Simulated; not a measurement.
`B[SiH2][SiH](C)F` + H–F → `B[SiH2]F` + `C[SiH2]F` at 700 K and 1 bar (cleavage of the Si–Si bond).

Computed with an electronic-structure code on PBE0-D4/def2-TZVP structures; ΔE is electronic, products minus reactants. CBS: MP2 limit from def2 TZ/QZ plus the TZ coupled-cluster correction, frozen cores. This one scheme is used for every species. Each species was taken in one conformer, which may not be the lowest.

```tsv
species	CCSD(T)/CBS energy (Eh)	H − E (kJ/mol)	S (J/(mol·K))
`B[SiH2][SiH](C)F`	-745.64707	325.0	545.1
H–F	-100.39570	45.2	198.5
`B[SiH2]F`	-416.08532	158.0	371.0
`C[SiH2]F`	-430.00374	203.1	369.0
```

H − E and S are ideal-gas, rigid-rotor, harmonic terms from PBE0-D4/def2-TZVP, for one conformer and one mirror image of each species. 1 Eh = 2625.50 kJ/mol, R = 8.31446 J/(mol·K).

Q: By hand: ΔE, ΔH, ΔS and ΔG.

A: ΔE = (-416.08532) + (-430.00374) − (-745.64707) − (-100.39570) = -0.04629 Eh = -121.5 kJ/mol. Δ(H − E) = 158.0 + 203.1 − 325.0 − 45.2 = -9.1, so ΔH = -130.6 kJ/mol. ΔS = 371.0 + 369.0 − 545.1 − 198.5 = -3.6 J/(mol·K). ΔG = -130.6 − 700 × (-3.6)/1000 = -128.1 kJ/mol.

Q: By hand: the equilibrium constant, and the temperature at which ΔG would vanish if ΔH and ΔS stayed fixed.

A: log₁₀ K = −ΔG/(RT ln 10) = 9.6. ΔG = 0 at ΔH/ΔS = 36278 K, far beyond where these terms or the molecules hold.

The number of gas molecules stays the same, so ΔS is small and ΔH decides. A doubt of 5 kJ/mol in ΔE shifts log₁₀ K by 0.4 here. Other conformers and mirror images would add mixing entropy, several J/(mol·K) or more a flexible species. Modes under 60 cm⁻¹, often nearly free rotors, make the harmonic entropy too high. These are equilibria of isolated gas molecules and say nothing of rates. Largest T1 diagnostic: 0.013 (customary marks: 0.02 for closed shells, 0.045 for open ones).

Wall times of runs on species here (2 to 13 atoms): PBE0-D4/def2-TZVP relaxation (4 runs), 0.76 s to 1.9 min each; PBE0-D4/def2-TZVP vibrational analysis (4 runs), 1.2 s to 2.6 min each. They ran on 2 to 4 threads of various AMD EPYC and Intel Xeon processors (where recorded). Some hosts were shared, and the program was a development build.
